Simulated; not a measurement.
The same path of CH$_{5}$GaO (8 atoms, charge 0, multiplicity 1) was run twice with different band settings. Lost on the way: Ga1–H2, Ga1–O3. Made: H2–O3.

These are results of an electronic-structure code, RKS PBE-D4/def2-SVP, not measurements.

Relaxed end points:

```xyz
8
Properties=species:S:1:pos:R:3
Ga 0.083 -0.186 0.309
H 0.163 -0.275 1.887
O 1.649 -0.260 -0.599
H 2.422 -0.348 -0.013
C -1.479 0.000 -0.868
H -2.202 -0.822 -0.694
H -2.005 0.955 -0.665
H -1.158 -0.016 -1.928
```

```xyz
8
Properties=species:S:1:pos:R:3
Ga -0.970 -0.814 1.014
H 1.894 -0.434 0.926
O 1.177 0.120 0.562
H 1.323 0.130 -0.405
C -1.425 -0.095 -0.884
H -2.490 -0.259 -1.157
H -1.227 0.999 -0.961
H -0.810 -0.600 -1.668
```

Common settings: movable images 5; climbing image yes; optimiser quadratic models (default); start path through a guess of the saddle point; force threshold 0.05 eV/Å; iteration limit 60; end points relaxed.

| run | spring |
| --- | --- |
| 1 | 5.0 eV/Å² |
| 2 | 0.5 eV/Å² |

Problem. What does each run give, and how far can it be trusted?

Solution. Run 1: converged after 11 iterations, highest image 2.237 eV above the first end. Neighbouring images differ by up to 1.6 eV, so the band resolves the path poorly. A vibrational analysis at the climbing image gives 2 clearly imaginary modes (1113i, 42i cm⁻¹): a point of higher order, so a lower path passes nearby.
Run 2: converged after 11 iterations, highest image 2.222 eV above the first end. The order of the stationary point at the top wasn't checked.
The orbitals stay closed-shell, which can raise the energy where a bond breaks towards radicals; this wasn't checked here.

Wall-clock times: PBE-D4/def2-SVP relaxation (2 runs, 8 atoms), 12 to 31 s each; PBE-D4/def2-SVP vibrational analysis, 37 s; PBE-D4/def2-SVP path search (2 runs, 8 atoms), 71 s each. They ran on 2 threads of Arm Neoverse V1. Launch command: `dft run input.yaml --threads 2 --pin off --max-ram 3072MiB --backend cpu --events-out ev --progress --plain --runs-dir out`. Each time covers all that its run computed. The hosts were shared, so the times are rough. The program was a development build.
